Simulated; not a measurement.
# Nudged elastic band run: B₉CN₉O

Input file:

```yaml
crystal:
  lattice:
    - [7.53, 0.0, 0.0]
    - [-3.765, 6.521171, 0.0]
    - [0.0, 0.0, 13.0]
  atoms:
    - { symbol: B, position: [-0.0034766, 0.00676318, 0.06735639] }
    - { symbol: "N", position: [0.21875799, 0.11785872, 0.06760682] }
    - { symbol: B, position: [-0.00336689, 0.34010595, 0.06749705] }
    - { symbol: "N", position: [0.21876064, 0.45119983, 0.06741736] }
    - { symbol: B, position: [-0.00346794, 0.67345101, 0.06633044] }
    - { symbol: "N", position: [0.21872091, 0.78453444, 0.06696746] }
    - { symbol: B, position: [0.32987999, 0.00679953, 0.06740129] }
    - { symbol: "N", position: [0.55209354, 0.1178694, 0.06767013] }
    - { symbol: B, position: [0.32984276, 0.34012149, 0.06770552] }
    - { symbol: "N", position: [0.55210921, 0.45120644, 0.0676086] }
    - { symbol: B, position: [0.32985482, 0.67333344, 0.06754526] }
    - { symbol: "N", position: [0.55208083, 0.78452075, 0.06769161] }
    - { symbol: B, position: [0.66322579, 0.00673093, 0.06769395] }
    - { symbol: "N", position: [0.88544058, 0.11788305, 0.06766477] }
    - { symbol: B, position: [0.66315536, 0.34007899, 0.0673573] }
    - { symbol: "N", position: [0.88542438, 0.45123934, 0.06690094] }
    - { symbol: B, position: [0.66320423, 0.67344321, 0.06738173] }
    - { symbol: "N", position: [0.88544923, 0.78451985, 0.06665449] }
    - { symbol: C, position: [1.0284682, 0.62382928, 0.31330412] }
    - { symbol: O, position: [0.93589147, 0.70151707, 0.33116829] }
basis:
  ecutwfc: 420.0
kpoints:
  mp_grid: { grid: [2, 2, 1] }
hamiltonian:
  xc: pbe
  dispersion: d3bj
scf:
  occupations: { method: gaussian, width: 0.05 }
  lower_state_search: "off"
neb:
  images: 5
  f_tol: 0.05
  initial_path: idpp
  max_iterations: 11
  optimiser: lbfgs
  spring: { min: 2.0, max: 10.0 }
  final_atoms:
    - { symbol: B, position: [0.00236249, -4.437e-05, 0.06602204] }
    - { symbol: "N", position: [0.22296696, 0.10460974, 0.07179689] }
    - { symbol: B, position: [0.00222753, 0.32701527, 0.07569057] }
    - { symbol: "N", position: [0.22339768, 0.43436194, 0.08088049] }
    - { symbol: B, position: [-0.00836166, 0.65411985, 0.10315521] }
    - { symbol: "N", position: [0.22190742, 0.77557638, 0.10072755] }
    - { symbol: B, position: [0.33714977, -0.0004618, 0.08051117] }
    - { symbol: "N", position: [0.55536625, 0.10314354, 0.0727571] }
    - { symbol: B, position: [0.33454207, 0.32817831, 0.07532061] }
    - { symbol: "N", position: [0.55816008, 0.4378755, 0.0754426] }
    - { symbol: B, position: [0.34096873, 0.6580203, 0.10341099] }
    - { symbol: "N", position: [0.55758616, 0.77154621, 0.06661526] }
    - { symbol: B, position: [0.66679288, -0.00873481, 0.06777606] }
    - { symbol: "N", position: [0.88909105, 0.10437657, 0.06443904] }
    - { symbol: B, position: [0.66998255, 0.32525362, 0.07574312] }
    - { symbol: "N", position: [0.88853849, 0.43186204, 0.08113907] }
    - { symbol: B, position: [0.66152384, 0.65914466, 0.06796657] }
    - { symbol: "N", position: [0.89260297, 0.77133706, 0.05735431] }
    - { symbol: C, position: [0.88492047, 0.74114714, 0.1767552] }
    - { symbol: O, position: [1.30197816, 0.73352509, 0.19957312] }
  order_check: false
```

Launched with:

```bash
$ dft run input.yaml --threads 1 --pin off --max-ram 3072MiB --backend cpu --events-out ev --progress --plain --runs-dir out
```

Output, in part (warnings, iteration lines):

```
NEB end point (image 0): max|allowed force component| = 9.643e-3 eV/Å (the criterion of neb.relax_end_points is 1.000e-2)
NEB end point (image 6): max|allowed force component| = 1.138e-2 eV/Å (the criterion of neb.relax_end_points is 1.000e-2)
NEB iter   1: max|band force component| = 1.064e1 eV/Å  barrier→ = 11.2122 eV  barrier← = 2.7869 eV  Δτ_max = 0.1670 Å  (71 SCF iters)
NEB iter   2: max|band force component| = 2.036e1 eV/Å  barrier→ = 10.8414 eV  barrier← = 2.4161 eV  Δτ_max = 0.2000 Å  (52 SCF iters)
NEB iter   3: max|band force component| = 1.133e1 eV/Å  barrier→ = 10.7088 eV  barrier← = 2.2834 eV  Δτ_max = 0.0538 Å  (46 SCF iters)
NEB iter   4: max|band force component| = 1.035e1 eV/Å  barrier→ = 10.6302 eV  barrier← = 2.2049 eV  Δτ_max = 0.2000 Å  (40 SCF iters)
NEB iter   5: max|band force component| = 1.074e1 eV/Å  barrier→ = 10.3393 eV  barrier← = 1.9140 eV  Δτ_max = 0.1644 Å  (44 SCF iters)
NEB iter   6: max|band force component| = 1.102e1 eV/Å  barrier→ = 10.1351 eV  barrier← = 1.7097 eV  Δτ_max = 0.1732 Å  (43 SCF iters)
NEB iter   7: max|band force component| = 1.532e1 eV/Å  barrier→ = 9.9342 eV  barrier← = 1.5089 eV  Δτ_max = 0.2000 Å  (44 SCF iters)
NEB iter   8: max|band force component| = 1.172e1 eV/Å  barrier→ = 9.7774 eV  barrier← = 1.3521 eV  Δτ_max = 0.0782 Å  (45 SCF iters)
NEB iter   9: max|band force component| = 9.061e0 eV/Å  barrier→ = 9.7571 eV  barrier← = 1.3317 eV  Δτ_max = 0.2000 Å  (39 SCF iters)
NEB iter  10: max|band force component| = 7.398e1 eV/Å  barrier→ = 9.6279 eV  barrier← = 1.2026 eV  Δτ_max = 0.1745 Å  (45 SCF iters)
NEB iter  11: max|band force component| = 6.879e0 eV/Å  barrier→ = 9.7133 eV  barrier← = 1.2880 eV  Δτ_max = 0.0168 Å  (43 SCF iters)
Error: NEB band did not converge after 11 iterations: max|band force component| = 6.88e0 eV/Å (threshold 5.0e-2); raise `neb.max_iterations` in a new run, which can start from the last band evaluated (`neb.initial_path`, with `crystal.atoms` and `neb.final_atoms` set to its first and last images), …
```

The run ended unconverged. The band didn't meet its force threshold, so its energies are provisional: the largest band force was still 6.88 eV/Å, and over the last iterations the top moved between 9.63 and 9.76 eV. Limits of this set-up: coarse k mesh, slab without dipole correction.

Final band (atoms are numbered from 1 in the order of the input):

```tsv
image	path coordinate (Å)	energy (eV)	C19–O20 (Å)	B5–C19 (Å)	N6–O20 (Å)
0	0.00	0.00	1.14	3.26	3.92
1	0.70	0.39	1.22	3.02	3.60
2	1.43	0.14	1.15	2.77	3.16
3	2.49	1.02	1.18	2.24	2.46
4	3.18	9.20	1.86	1.86	2.09
5	3.83	9.71	2.51	1.62	1.69
6	4.62	8.43	3.18	1.59	1.52
```

Time of the run: 6.2 min on 1 thread of Intel(R) Xeon(R) Platinum 8488C (Sapphire Rapids), with other jobs on the host, peak memory 1.2 GiB.
